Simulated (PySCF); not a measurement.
Isomers of C3H9Cl3Si2, from PySCF 2.14.0, PBE0-D3(BJ)/def2-SVP geometry optimisation, gas phase. One conformer each, no zero-point energy, no frequencies.

Question: Which is lower in electronic energy at this level?
A. `C[Si](C)(C)[Si](Cl)(Cl)Cl`: A = 911.8, B = 628.2, C = 627.9 MHz, dipole 3.12 D
B. `[CH3:1][Si:2]([CH3:3])([Cl:4])[Si:5]([CH3:6])([Cl:7])[Cl:8]` with C1–Si2–Si5–C6 71°: A = 1005, B = 618.9, C = 542.7 MHz, dipole 1.76 D

Answer: B. That is `C[Si](C)(Cl)[Si](C)(Cl)Cl`, 3.2 kcal/mol below the other.

```csv
SMILES,mapped SMILES,E (Eh),relative (kcal/mol),relative (kJ/mol),dipole (D)
C[Si](C)(Cl)[Si](C)(Cl)Cl,[CH3:1][Si:2]([CH3:3])([Cl:4])[Si:5]([CH3:6])([Cl:7])[Cl:8],-2078.00922,0.0,0.0,1.76
C[Si](C)(C)[Si](Cl)(Cl)Cl,[CH3:1][Si:2]([CH3:3])([CH3:4])[Si:5]([Cl:6])([Cl:7])[Cl:8],-2078.00416,3.2,13.3,3.12
```

Run times: of two timed runs behind this (PBE0-D3(BJ)/def2-SVP geometry optimisation; inputs of 17 atoms), the shorter took 1.9 min of wall time and the longer 9.5 min, on one thread (processor not recorded).
